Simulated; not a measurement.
Series TcO3X: vertical IE (eV) at several levels, gas phase, relaxed structures. Core potentials for Tc in the def2 sets, no spin–orbit coupling. Names give formal oxidation states. The structures are stationary points that may keep the symmetry of their start. Remarks come from the PBE and PBE0 runs and from stability tests at other levels; not every state was tested. HOMO above LUMO (over both spins in singlets and doublets, within one spin in higher multiplets; at PBE or PBE0), or a gap under 0.15 eV within one spin, warns that the state may not be the lowest or that an electron is smeared out.

| species | state | geometry | PBE-D4/def2-TZVP | r2SCAN-D4/def2-TZVP | PBE0-D4/def2-TZVP | remarks |
| --- | --- | --- | --- | --- | --- | --- |
| TcO3Br (TcBrO3) | singlet to doublet | r2SCAN-D4/def2-SVP | 11.41 | 11.64 | 11.77 | restricted SCF unstable in HF, gap within one spin near zero at PBE or PBE0 (+1 doublet) |
| TcO3Cl (TcClO3) | singlet to doublet | r2SCAN-D4/def2-SVP | 11.82 | 12.03 | 12.15 | restricted SCF unstable in HF, gap within one spin near zero at PBE or PBE0 (+1 doublet), spin-contaminated (⟨S²⟩ up to 0.85) (+1 doublet) |
| TcO3H | singlet to doublet | PBE-D4/def2-TZVP | 12.00 | 12.16 | 12.27 | restricted SCF unstable in HF, spin-contaminated (⟨S²⟩ up to 0.85) (+1 doublet) |
| TcO3(OH) (TcO4H) | singlet to doublet | PBE0-D4/def2-SVP | 11.66 | 11.82 | 11.93 | restricted SCF unstable in HF, gap within one spin near zero at PBE or PBE0 (+1 doublet), spin-contaminated (⟨S²⟩ up to 0.84) (+1 doublet) |
| TcO3(NH2) (TcNO3H2) | singlet to doublet | PBE-D4/def2-SVP | 10.66 | 10.71 | 10.83 | restricted SCF unstable in HF |

Problem. Estimate the rows for TcO3F (singlet to doublet, r2SCAN-D4/def2-SVP geometry); TcO3(CH3) (CH3O3Tc) (singlet to doublet, B3LYP-D4/def2-SVP geometry).

Solution. 
```csv
species,state,geometry,PBE-D4/def2-TZVP,r2SCAN-D4/def2-TZVP,PBE0-D4/def2-TZVP,remarks
TcO3F,singlet to doublet,r2SCAN-D4/def2-SVP,12.20,12.37,12.51,"restricted SCF unstable in HF, spin-contaminated (⟨S²⟩ up to 0.85) (+1 doublet)"
TcO3(CH3) (CH3O3Tc),singlet to doublet,B3LYP-D4/def2-SVP,11.42,11.59,11.71,"restricted SCF unstable in HF, gap within one spin near zero at PBE or PBE0 (+1 doublet), spin-contaminated (⟨S²⟩ up to 0.84) (+1 doublet)"
```

Over the 7 species that have every level, the mean is 11.59 at PBE-D4/def2-TZVP, 11.76 at r2SCAN-D4/def2-TZVP, 11.88 at PBE0-D4/def2-TZVP.

Timing: 70 timed runs behind this (inputs of 5 to 8 atoms) took 0.85 to 49 s of wall time each (median 6 s), on 2 to 4 threads of various Arm Neoverse and Intel Xeon processors. Among them: PBE-D4/def2-TZVP relaxation (5 atoms), 3.8 s on 4 threads; PBE-D4/def2-TZVP single point (21 runs, 5 to 8 atoms), 0.85 to 23 s each on 2 to 4 threads; PBE0-D4/def2-TZVP single point (21 runs, 5 to 8 atoms), 0.95 to 37 s each on 2 to 4 threads; B3LYP-D4/def2-SVP relaxation (8 atoms), 9.5 s on 4 threads; r2SCAN-D4/def2-SVP relaxation (3 runs, 5 atoms), 4.6 to 36 s each on 2 to 4 threads; PBE0-D4/def2-SVP relaxation (6 atoms), 26 s on 4 threads. The times give a sense of scale, and aren't a controlled comparison. The hosts were shared with other jobs. The program was a development build.
